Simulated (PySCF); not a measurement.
# [Re(Cp)(CO)2]2+ at several levels of theory

Computed with PySCF 2.14.0 (density fitting, no spin-orbit coupling) at the geometry relaxed with r2SCAN:

```xyz
15
[Re(Cp)(CO)2]2+ (triplet)
Re    0.0000   -0.2167   -0.1497
C     0.0000    1.1356    1.5710
C    -1.1821    0.3114    1.7490
C    -0.7269   -1.0114    1.9418
C     0.7269   -1.0114    1.9418
C     1.1821    0.3114    1.7490
H     0.0000    2.2187    1.3863
H    -2.2217    0.6534    1.7366
H    -1.3608   -1.8994    2.0517
H     1.3608   -1.8994    2.0517
H     2.2217    0.6534    1.7366
C     1.4806    0.0960   -1.5511
O     2.3372    0.2812   -2.2626
C    -1.4806    0.0960   -1.5511
O    -2.3372    0.2812   -2.2626
```

```
 level                                                       basis    state  HOMO (eV)  gap (eV)  charge on Re1 (e)  dipole about the centre of mass (D)  largest force component (eV/Å)
r2SCAN  Re def2-SVP with ECP60, C def2-SVP, H def2-SVP, O def2-SVP  triplet     -16.41      1.31               0.60                                 3.88                            0.05
 M06-L                                                    the same  triplet     -16.33      1.21               0.74                                 3.94                            1.06
  BLYP                                                    the same  triplet     -15.97      0.66               0.46                                 3.84                            1.12
  TPSS                                                    the same  triplet     -16.19      0.97               0.55                                 3.85                            0.73
```

HOMO and gap are taken over both spins. Charges are Mulliken's, which hang on the basis. The relaxation used the grid (50, 194), these runs (75, 302) or, all-electron (x2c bases, spin-free X2C Hamiltonian), (99, 590).

Q: What does B3LYP with Re def2-SVP with ECP60, C def2-SVP, H def2-SVP, O def2-SVP give here?

A: state triplet, HOMO (eV) -17.06, gap (eV) 2.53, charge on Re1 (e) 0.52, dipole about the centre of mass (D) 3.78, largest force component (eV/Å) 0.71. Time: 23 s on 4 threads of Arm Neoverse V2, on a shared host, from an already converged density.

No frequency check is given that shows the relaxed geometry to be a minimum. Open shells may have lower solutions than the one found.
